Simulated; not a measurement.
`B[CH]([GeH3])Br` → `BCBr` + `[GeH2]`  (germylene formation by 1,1-elimination)

Calculated with an electronic-structure code (gas phase, PBE0-D4/def2-TZVP geometries, no zero-point term in ΔE). CCSD(T)/CBS is the MP2 limit (def2-TZVPP, def2-QZVPP) plus CCSD(T) − MP2 in def2-TZVPP, frozen cores. DFT in def2-TZVPP. B3LYP here is the variant with VWN-RPA as its local correlation; programs differ in this. HSE06 is defined as in plane-wave codes. For Br, Ge outer-core shells are correlated without core-valence functions, which leaves a few kJ/mol of doubt a bond. Scalar relativity is left out up to krypton. Close contacts that the SMILES don't draw, and that count in the energies: Br···B 2.32 Å in `BCBr`.

`B[CH]([GeH3])Br`:

Cartesian coordinates in Å:
```
B 1.229 -0.561 -0.715
C 0.663 0.096 0.535
Ge -1.247 0.422 0.002
Br 0.622 -0.965 2.165
H 1.289 -1.747 -0.831
H 1.516 0.152 -1.634
H 1.043 1.084 0.795
H -1.295 1.437 -1.151
H -1.889 -0.904 -0.418
H -1.930 0.987 1.252
```

`BCBr`:

Cartesian coordinates in Å:
```
B -0.280 0.371 -0.725
C 0.510 -0.413 0.360
Br -1.010 0.224 1.471
H -0.021 1.520 -0.918
H -1.088 -0.206 -1.388
H 1.409 0.003 0.804
H 0.480 -1.498 0.396
```

`[GeH2]`:

```xyz
3

Ge   -0.465   -0.578    0.092
H     0.434    0.304    1.070
H     0.030    0.274   -1.161
```

| level | ΔE (kJ/mol) | difference from CCSD(T)/CBS |
| --- | --- | --- |
| LDA (SPW92) | 181.1 | 24.5 |
| PBE-D4 | 146.8 | -9.8 |
| revPBE-D4 | 138.9 | -17.7 |
| BLYP-D4 | 127.2 | -29.4 |
| r2SCAN-D4 | 163.5 | 6.9 |
| B97M-V | 157.9 | 1.3 |
| PBE0-D4 | 156.5 | -0.1 |
| B3LYP-D4 | 138.3 | -18.3 |
| r2SCAN0-D4 | 165.3 | 8.7 |
| HSE06-D4 | 156.2 | -0.4 |
| BHLYP-D4 | 150.8 | -5.8 |
| CAM-B3LYP-D4 | 149.8 | -6.8 |
| ωB97X-V | 160.1 | 3.5 |
| ωB97M-V | 144.9 | -11.7 |
| B2PLYP | 143.2 | -13.4 |
| PBE-QIDH | 169.3 | 12.7 |
| PBE | 137.2 | -19.4 |
| revPBE | 119.6 | -37.0 |
| BLYP | 107.9 | -48.7 |
| PBE0 | 148.1 | -8.5 |
| B3LYP | 122.8 | -33.8 |
| r2SCANh | 161.5 | 4.9 |
| r2SCAN0 | 162.4 | 5.8 |
| HSE06 | 148.1 | -8.5 |
| CAM-B3LYP | 140.9 | -15.7 |
| LC-ωPBE | 166.1 | 9.5 |
| RPA@PBE/def2-TZVPP | 143.2 | -13.4 |
| HF/def2-SVP | 132.0 | -24.6 |
| CCSD/def2-SVP | 145.0 | -11.6 |
| CCSD(T)/def2-SVP | 148.4 | -8.2 |
| MP2/def2-TZVPP | 176.7 | 20.1 |
| SCS-MP2/def2-TZVPP | 162.2 | 5.6 |
| CCSD/def2-TZVPP | 154.7 | -1.9 |
| CCSD(T)/def2-TZVPP | 159.0 | 2.4 |
| HF/def2-QZVPP | 127.2 | -29.4 |
| MP2/def2-QZVPP | 174.9 | 18.3 |
| SCS-MP2/def2-QZVPP | 161.3 | 4.7 |
| HF/CBS(def2) | 127.0 | -29.6 |
| MP2/CBS(def2) | 174.3 | 17.7 |
| CCSD/CBS(def2) | 152.3 | -4.3 |
| CCSD(T)/CBS | 156.6 | 0 |

Largest T1 diagnostic among the species: 0.012.

From BLYP to BHLYP (50 % exact exchange), in def2-TZVPP and without D4, ΔE moves by +28.4 kJ/mol. At CCSD(T), def2-SVP lies −8.2 kJ/mol from the extrapolated value and def2-TZVPP +2.4 kJ/mol. Leaving LDA and LC-ωPBE aside and taking each functional with its dispersion term where it has one, the values spread over 42.2 kJ/mol, from BLYP-D4 to PBE-QIDH. LDA lies +43.9 kJ/mol from PBE without D4.

CCSD(T)/CBS has its own doubt, a few kJ/mol and more with outer-core shells, so smaller differences from it don't rank the levels.

Wall times of runs on species here (3 to 10 atoms): revPBE-D4/def2-TZVPP single point (3 runs), 0.45 to 2.4 s each on 2 to 4 threads; BHLYP-D4/def2-TZVPP single point (3 runs), 0.55 to 4 s each on 2 to 4 threads; B3LYP-D4/def2-TZVPP single point (3 runs), 0.7 to 6 s each on 2 to 4 threads; wB97X-V/def2-TZVPP single point (3 runs), 1.4 to 10 s each on 2 to 4 threads; CCSD(T)/def2-QZVPP single point, 6.5 s on 2 threads; PBE0-D4/def2-TZVP vibrational analysis (3 runs), 3 s to 3.2 min each on 2 to 4 threads. They ran on AMD EPYC 9R45 or Arm Neoverse V1 (where recorded). Some hosts were shared, and the program was a development build.
